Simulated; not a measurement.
Reactions of `[F][AlH][SH]`.

Calculated with an electronic-structure code (gas phase, PBE0-D4/def2-TZVP geometries, no zero-point term in ΔE). CBS: MP2 limit from def2 TZ/QZ plus the TZ coupled-cluster correction, frozen cores. Small cases extrapolate CCSD(T) itself. Double bonds are as drawn, so ΔE can hold a change between cis and trans. For Br, Ge outer-core shells are correlated without core-valence functions, which leaves a few kJ/mol of doubt a bond. Scalar relativity is left out up to krypton. One conformer a species, not always the lowest.

Q: Order these by ΔE at CCSD(T)/CBS, lowest first. (Best estimate.)
A. `[F][AlH][SH]` + `C/C=C/C(=O)OC` → `C[O][Al]([F])[SH]` + `C/C=C/C=O`
B. `[F][AlH][SH]` + `FCCCCl` → `[F][AlH][CH2]CCl` + `FCS`
C. `[F][AlH][SH]` + HBr → `[F][AlH][Br]` + H₂S
D. `[F][AlH][SH]` + `N=C=O` → `O=C=[N][AlH][F]` + H₂S
E. `[F][AlH][SH]` + `[OH][GeH2][NH]CF` → `FC[NH][AlH][SH]` + `[OH][GeH2][F]`
F. `[F][AlH][SH]` + `CC(C)N` → `CC(C)[NH][AlH][F]` + H₂S
G. `[F][AlH][SH]` + `CO[CH2][AlH2]` → `CO[CH2][AlH][F]` + `[AlH2][SH]`

A: A (-94.0 kJ/mol), C (-48.5 kJ/mol), D (-31.1 kJ/mol), G (-2.4 kJ/mol), F (+20.4 kJ/mol), E (+49.5 kJ/mol), B (+142.8 kJ/mol).

Largest T1 diagnostic: 0.018, for `N=C=O`.

Extrapolated directly: `[F][AlH][SH]` + `N=C=O` → `O=C=[N][AlH][F]` + H₂S.

Wall-clock times of runs on species here: PBE0-D4/def2-TZVP vibrational analysis (15 runs), 2.9 s to 4.3 min each. They ran on 2 to 4 threads of various AMD EPYC and Arm Neoverse processors (where recorded), plus one NVIDIA H100 GPU for one of the runs. Some shared hosts and GPUs; development build.
